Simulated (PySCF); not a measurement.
The PySCF input:
```python
from pyscf import gto, scf
from pyscf.geomopt import geometric_solver
from pyscf.hessian import thermo

mol = gto.M(
    atom='''
F    -0.000000   -0.000000   -0.646773
F     0.000000    0.000000    0.646773
''',
    basis='6-31g*',
    charge=1,
    spin=1,
    verbose=3,
)

def method(m):
    mf = scf.UHF(m)
    return mf

conv, mol_eq = geometric_solver.kernel(method(mol), maxsteps=100, convergence_set='GAU_TIGHT')
print('optimisation converged:', conv)
print(mol_eq.tostring(format='xyz'))
mf = method(mol_eq)
mf.kernel()
hess = mf.Hessian().kernel()
freq = thermo.harmonic_analysis(mf.mol, hess)
print('frequencies / cm-1', freq['freq_wavenumber'].round(1))
th = thermo.thermo(mf, freq['freq_au'], 298.15, 101325)
thermo.dump_thermo(mf.mol, th)
```

### Question
What does this run give for the number of basis functions, total energy at the end of the optimisation, nuclear repulsion energy, Mulliken (on the basis functions themselves) charges in atom order, HOMO energy, zero-point energy?

### Answer

```
Quantity                                                                      Result
------------------------------------------------------------------  ----------------
number of basis functions                                                         28
total energy at the end of the optimisation                             -198.1083 Eh
nuclear repulsion energy                                                  34.7959 Eh
Mulliken (on the basis functions themselves) charges in atom order  F1 0.50, F2 0.50
HOMO energy                                                                -30.61 eV
zero-point energy                                                       2.2 kcal/mol
```

These values belong to the state on which the SCF converged, which isn't shown to be the lowest.
